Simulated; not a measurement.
One geometry of C10H10Ru²⁺, that is [RuCp2]+ with one electron fewer, several levels of theory.

```yaml
crystal:
  periodic: [false, false, false]
  atoms:
    - {symbol: Ru, position_ang: [0.000304, -0.000210, 0.000007]}
    - {symbol: C, position_ang: [0.669107, -1.006619, 1.880571]}
    - {symbol: C, position_ang: [-0.757242, -0.985355, 1.895580]}
    - {symbol: C, position_ang: [-1.173906, 0.378476, 1.867547]}
    - {symbol: C, position_ang: [-0.005063, 1.210907, 1.834969]}
    - {symbol: C, position_ang: [1.143302, 0.348328, 1.843568]}
    - {symbol: H, position_ang: [1.290366, -1.904206, 1.882960]}
    - {symbol: H, position_ang: [-1.412692, -1.857143, 1.910027]}
    - {symbol: H, position_ang: [-2.208853, 0.725622, 1.854861]}
    - {symbol: H, position_ang: [0.010724, 2.301403, 1.841062]}
    - {symbol: H, position_ang: [2.185939, 0.668002, 1.858229]}
    - {symbol: C, position_ang: [0.799335, 0.952417, -1.893294]}
    - {symbol: C, position_ang: [-0.625380, 1.037386, -1.867935]}
    - {symbol: C, position_ang: [-1.157969, -0.297158, -1.838517]}
    - {symbol: C, position_ang: [-0.048143, -1.208534, -1.843328]}
    - {symbol: C, position_ang: [1.154496, -0.428390, -1.879123]}
    - {symbol: H, position_ang: [1.493143, 1.794012, -1.906664]}
    - {symbol: H, position_ang: [-1.206344, 1.961455, -1.865493]}
    - {symbol: H, position_ang: [-2.213447, -0.571736, -1.850236]}
    - {symbol: H, position_ang: [-0.110746, -2.297299, -1.853612]}
    - {symbol: H, position_ang: [2.173061, -0.821358, -1.871158]}
basis:
  gaussian: {orbitals: def2-TZVP, initial_orbitals: start.molden}
total_charge: 2
magnetization: {spin_polarized: true, initial_magnetization: 2}
hamiltonian: {xc: pbe, dispersion: d4}
scf: {omitted_lower_state_checks: [starts]}
output: {orbitals: {seedname: orbitals}}
```

The file start.molden holds the orbitals of an earlier run on this structure, at another level or in another basis.

```sh
$ dft run in.yaml --threads 4 --pin off --events-out ev --progress --plain --max-ram 6963MiB
```

It prints (some lines left out):

```
Functional definition: PBE
2594 factors; their error is unknown
mean field evaluation 1: about -13088.1608 eV, gradient 9.0e0 eV
mean field evaluation 2: about -13088.3879 eV, gradient 2.5e-1 eV
mean field evaluation 4: about -13088.3174 eV, gradient 7.4e-3 eV
mean field evaluation 8: about -13088.3174 eV, gradient 2.0e-5 eV
mean field evaluation 16: about -13088.3174 eV, gradient 8.3e-6 eV
mean field -13088.31736733 eV, -480.9867916691 hartree, gradient 8.3e-6 eV, S^2 2.012544; 0 other end points of the search recorded, 0 dependent functions left out
reference -13088.31742438 eV, -480.9867937658 hartree; 43, 41 occupied and 367, 369 virtual orbitals, 2594 factors
Total energy: -13088.92682508 eV, -481.0091888284 hartree
Checks for a lower state left out: starts
```

Hardware: 4 threads of Intel Xeon on a shared host. Wall time 20 s, peak host memory 1.2 GiB.

First input, but with `hamiltonian: {xc: r2scan, dispersion: d4}` (abridged; 58 s):

```
Functional definition: r2SCAN
mean field evaluation 16: about -13096.5789 eV, gradient 2.6e-6 eV
mean field -13096.57889486 eV, -481.2903972063 hartree, gradient 2.6e-6 eV, S^2 2.020733
Total energy: -13096.74001051 eV, -481.2963180969 hartree
Checks for a lower state left out: starts
```

First input, but with `gaussian: {orbitals: def2-TZVP}`, `hamiltonian: {xc: pbe0, dispersion: d4}` (abridged; 2.9 min):

```
Functional definition: PBE0
mean field evaluation 16: about -13088.4010 eV, gradient 5.8e-3 eV
mean field evaluation 32: about -13088.4010 eV, gradient 9.3e-4 eV
mean field -13088.40098177 eV, -480.9898644433 hartree, gradient 9.7e-6 eV, S^2 2.019426
Total energy: -13088.92328637 eV, -481.0090587831 hartree
Checks for a lower state left out: starts
```

Geometry: r2SCAN-D4/def2-SVP, that of the charge +1 doublet.

In the def2 sets Ru takes a core potential; there is no spin–orbit coupling.
